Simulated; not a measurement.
These are the eigenvalues of the occupied orbitals of an atom or ion with whole-number occupations (Ry). Method: scalar-relativistic Kohn-Sham, LDA (Slater exchange, Perdew-Wang correlation), spin-polarised, spherical densities, point nucleus; computed with a radial shooting solver on a logarithmic mesh with Libxc functionals.

orbital  eigenvalue
1s down   -9232.436
1s up     -9232.435
2s up     -1750.376
2s down   -1750.373
2p up     -1436.820
2p down   -1436.818
3s up     -448.9301
3s down   -448.8865
3p up     -362.6494
3p down   -362.6042
3d up     -291.7698
3d down   -291.7333
4s up     -118.8882
4s down   -118.8557
4p up     -90.75851
4p down   -90.72846
4d up     -63.84986
4d down   -63.81684
4f up     -35.78115
4f down   -35.73491
5s up     -29.36101
5s down   -29.21559
5p up     -20.49846
5p down   -20.31612
5d up     -11.54616
5d down   -11.33221
6s up      -6.89269
6s down    -6.69481
6p up      -4.64514
6p down    -4.49608
5f up      -3.38890

Which element is it, and in what charge state? The configuration may be excited. Open shells, if any, are filled with parallel spins first.

Answer. Z = 95, americium, charge +4: Am4+ in [Rn] 5f5. The list shows which subshells hold electrons but not how many an open one holds; the 1s level, -4616.2 hartree, gives Z - s = 96.1 by -(Z - s)^2/2, which with screening and relativity narrows Z to a few neighbours, and the depths of the outer levels then fix element, charge and occupations together.

Time and hardware: the calculation behind this took 0.41 s on one thread (processor not recorded).
